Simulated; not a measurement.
All-electron atom: neutral scandium in [Ar] 3d1 4s2.

All-electron calculation, Dirac Kohn-Sham, PBE, spin-unpolarised, spherical densities, finite nucleus; open shells fill j = l - 1/2 first; Fermi nuclear charge, rms radius 3.5459 fm. Program: a radial shooting solver on a logarithmic mesh with Libxc functionals.

Energy parts (hartree):
total: -764.06190
kinetic: 770.77683
electron-nucleus: -1816.00761
Hartree: 320.05904
exchange-correlation: -38.89015

Orbitals (lengths in bohr, moments of r in powers of bohr):
orbital  occ.  eigenvalue (hartree)      <r>
1s1/2       2             -161.5705  0.07304
2s1/2       2             -17.42706   0.3433
2p1/2       2             -14.37797   0.3059
2p3/2       4             -14.20739   0.3085
3s1/2       2              -2.02197    1.075
3p1/2       2              -1.24764    1.163
3p3/2       4              -1.22891    1.171
3d3/2       1              -0.11929    1.866
3d5/2       0              -0.11818    1.873
4s1/2       2              -0.15366    3.721
4p1/2       0              -0.05444    5.047
4p3/2       0              -0.05362    5.078

The highest occupied level is 3d3/2 at -3.246 eV. For comparison, the ionisation energy in NIST's Atomic Spectra Database is 6.561 eV (measured). In exact Kohn-Sham theory the highest level is minus the ionisation energy, but local and semilocal functionals leave it too shallow, through self-interaction and a potential that decays too fast; potentials with the right tail come closer. The electron density at the nucleus is 7262 e/bohr^3. The density falls to 0.001 e/bohr^3 at r = 4.97 bohr. Summed over all electrons, <r^2> = 50.00 bohr^2, which gives a Langevin (diamagnetic) susceptibility term of -39.6 x 10^-6 cm^3/mol.

Beside tabulated values, note that spin-unpolarised runs miss the spin-polarisation part of the exchange energy of open shells.

Cost: the run behind this took 0.16 s of wall time on one thread (processor not recorded).
